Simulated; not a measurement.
A made-up structure of CH5B2F, closed shell:

```tsv
atom	x (Å)	y (Å)	z (Å)
B1	-0.7492	0.9157	-0.5839
C2	-0.3121	-0.4621	-0.0342
B3	1.1125	-0.4269	0.5663
F4	-0.5749	-1.5409	-0.8680
H5	-1.1352	1.0222	-1.7074
H6	-0.6941	1.8604	0.1437
H7	-0.4531	0.0868	-1.3240
H8	1.3534	0.3836	1.4089
H9	1.9433	-1.1977	0.1944
```

It is relaxed with PBE-D4/def2-SVP and then PBE0-D4/def2-TZVP. Atoms count as bonded within 1.22 times the sum of their covalent radii (H–H: 0.88 Å). The end point is not checked to be a true minimum.

Question: Does its bonding change? (Judge from chemistry; the calculation decides.)

Answer: The calculation gives: Yes. Formed: C2–H7; broken: B1–H7.

Where it ends: The first stage lowers the energy by 2.50 eV in 15 steps. It ends as CH₅B₂F ([BH2][CH]([BH2])[F]):
```json
{"atom": "B1", "x (Å)": "-0.9748", "y (Å)": "0.8593", "z (Å)": "-0.4898"}
{"atom": "C2", "x (Å)": "0.1033", "y (Å)": "-0.2261", "z (Å)": "-0.7154"}
{"atom": "B3", "x (Å)": "0.9919", "y (Å)": "-0.4358", "z (Å)": "0.5327"}
{"atom": "F4", "x (Å)": "-0.3492", "y (Å)": "-1.3910", "z (Å)": "-1.3206"}
{"atom": "H5", "x (Å)": "-2.1255", "y (Å)": "0.6172", "z (Å)": "-0.6893"}
{"atom": "H6", "x (Å)": "-0.6252", "y (Å)": "1.9384", "z (Å)": "-0.1180"}
{"atom": "H7", "x (Å)": "0.8053", "y (Å)": "0.2898", "z (Å)": "-1.4121"}
{"atom": "H8", "x (Å)": "1.5384", "y (Å)": "0.5136", "z (Å)": "1.0068"}
{"atom": "H9", "x (Å)": "1.1264", "y (Å)": "-1.5244", "z (Å)": "1.0014"}
```

Labels in which every atom is bracketed show which atoms are joined, not bond orders.

For scale, one of the runs: PBE0-D4/def2-TZVP relaxation, 154 basis functions, launched by `dft run in.yaml --threads 2 --pin off --events-out ev --progress --plain --max-ram 4352MiB`. Hardware: 2 CPU threads of an Arm Neoverse V1, shared host. Wall time about 26 s.
